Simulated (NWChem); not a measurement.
System: BH5O; SMILES of its parts B.O

```xyz
7

B     -0.0150     0.9413     0.0000
H     -0.6004     1.2262    -1.0283
H      1.1817     1.1965     0.0000
H     -0.6004     1.2262     1.0283
O     -0.0724    -0.7311     0.0000
H      0.4104    -1.0511    -0.7739
H      0.4104    -1.0511     0.7739
```
Atoms are numbered in this order, from 1.

All runs: NWChem. The geometry was optimised at PBE0/def2-SVP. Vzz is the largest principal value of the second derivative of the potential at the nucleus (NWChem prints the opposite sign); η is the asymmetry. Non-relativistic.

Question: Predict the results for CAM-B3LYP/cc-pVTZ. Quantities: Vzz B1 (a.u.); η B1; Vzz O5 (a.u.); η O5.

Answer: 
```
Quantity        Value
-------------  ------
Vzz B1 (a.u.)   0.413
η B1             0.04
Vzz O5 (a.u.)  -1.560
η O5             0.61
```
